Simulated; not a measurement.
Species: PdH, charge 0, multiplicity 2. The spin state was set by rule; other spins were not relaxed. 
Structure (B3LYP-D3(BJ)/def2-TZVP minimum search):
```
Pd
H 1 1.5407
```
Charge 0, spin multiplicity 2.

Wanted: vertical electron affinity (to the singlet state of charge -1; a negative value means that the extra electron is unbound and the number depends on the basis; each state is the SCF solution reached for its spin; for the singlet the Hartree-Fock reference is unstable and T1 is 0.034; for the doublet T1 is 0.049), in eV. Valence correlation only, unless marked. Open shells are spin-unrestricted. Spin-orbit coupling is left out. Frozen are the shells of the preceding noble gas and the d and f shells that filled before the atom's block. In def2 rows, elements after Kr have scalar-relativistic effective core potentials. Anions need diffuse functions: def2-D sets add few. 

```json
[
 {"level": "SVWN5/def2-TZVPD", "program": "unnamed code", "vertical electron affinity (eV)": "1.54"},
 {"level": "wB97X-V/def2-TZVPD", "program": "unnamed code", "vertical electron affinity (eV)": "?"},
 {"level": "CCSD/def2-SVPD", "program": "unnamed code", "vertical electron affinity (eV)": "0.65"},
 {"level": "CCSD/def2-TZVPPD", "program": "unnamed code", "vertical electron affinity (eV)": "0.75"},
 {"level": "CCSD/def2-QZVPPD", "program": "unnamed code", "vertical electron affinity (eV)": "0.93"}
]
```

Task: Complete the blanks.

Result: 
- wB97X-V/def2-TZVPD, vertical electron affinity (eV): 0.80
